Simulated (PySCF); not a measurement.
Structure problem from calculated spectra and properties.

Formula: C5H8N2Si.

* 13C NMR: chemical shifts (computed TMS as zero) by class: 147.4 (1 C), 144.9 (1 C), 138.4 (1 C), 128.9 (1 C), 127.1 (1 C) ppm [GIAO PBE0/pcSseg-1]
* NMR, other nuclei: isotropic shieldings of nuclei other than C and H, by class: -96 (1 N), 207 (1 N), 413 (1 Si) ppm [GIAO PBE0/pcSseg-1]
* Polarisability: 99.4 au [PBE0/def2-SVPD]
* UV, first state: lowest singlet excitation: 4.71 eV (263 nm, f = 0.069) [TDDFT PBE0/def2-SVPD]
* Rotational structure: rotational constants A, B, C: 4.884, 1.030, 0.859 GHz [GFN2-xTB]
* Dipole: 3.23 D [PBE0/def2-SVPD]
* UV, strongest line: among the 8 lowest singlet transitions: S5 at 5.57 eV (222 nm, f = 0.265) [TDDFT PBE0/def2-SVPD]
* Triplet: lowest triplet excitation (Tamm–Dancoff): 3.67 eV [TDA PBE0/def2-SVPD]

Electronic properties: PySCF, gas phase, density fitting. Levels stand in brackets. Geometry: GFN2-xTB, one conformer, isolated molecule. Each NMR value is the plain mean over a class of atoms that symmetry, rotation or inversion makes alike.

Question: Give a SMILES that accounts for the data.

Answer: Numbering: `[SiH3:1][NH:2][c:3]1[cH:4][cH:5][cH:6][n:7][cH:8]1`. Its formula, C5H8N2Si, gives 4 degrees of unsaturation: 1 ring and 3 π bonds in the structure found (Kekulé form). 5 carbons fall into 5 classes; from least to most shielded: aromatic carbon bearing nitrogen [C3] (147.4 ppm), aromatic CH next to a ring nitrogen [C6] (144.9 ppm), aromatic CH next to a ring nitrogen [C8] (138.4 ppm), aromatic CH carbon [C5] (128.9 ppm), aromatic CH carbon [C4] (127.1 ppm). The other shieldings belong to: -96 ppm, pyridine-type nitrogen [N7]; 207 ppm, silicon-bound nitrogen [N2]; 413 ppm, SiH3 silicon [Si1]. S1 is mainly HOMO→LUMO (weight 0.93); the largest Löwdin shares of the orbital it empties are 0.28 on the silicon-bound nitrogen, 0.15 on an aromatic CH next to a ring nitrogen, 0.13 on an aromatic CH next to a ring nitrogen and 0.13 on the aromatic carbon bearing nitrogen, of the orbital it fills 0.22 on an aromatic CH carbon, 0.22 on the pyridine-type nitrogen, 0.15 on an aromatic CH next to a ring nitrogen and 0.14 on an aromatic CH carbon. The optimised geometry has point group Cs and is an asymmetric top. Structure: `[SiH3]Nc1cccnc1`. Computed isomers that give other values at the same levels: `Cc1cc([SiH3])cnn1` (13C chemical shifts (computed TMS as zero) by class: 162.8 (1 C), 157.7 (1 C), 137.3 (1 C), 132.7 (1 C), 25.2 (1 C) ppm); `C#CCNC[SiH2]C#N` (13C chemical shifts (computed TMS as zero) by class: 125.5 (1 C), 91.9 (1 C), 86.9 (1 C), 42.6 (1 C), 39.0 (1 C) ppm); `C=N[SiH2]n1cccc1` (13C chemical shifts (computed TMS as zero) by class: 172.2 (1 C), 127.1 (2 C), 117.5 (2 C) ppm). The assignments are read from this structure; whether some other isomer fits the data as well wasn't checked.

Conformer computed: `[SiH3:1][NH:2][c:3]1[cH:4][cH:5][cH:6][n:7][cH:8]1`: Si1–N2–C3–C4 -179°.

Wall-clock times with 16 atoms in the input: PBE0/pcSseg-1 NMR shielding (4 runs), 26 to 49 s each; TDDFT PBE0/def2-SVPD, 40 s. They ran on one thread of Arm Neoverse V1 or Arm Neoverse V2 (where recorded). The times give a sense of scale, and aren't a controlled comparison. Some hosts were shared, so the times are rough.
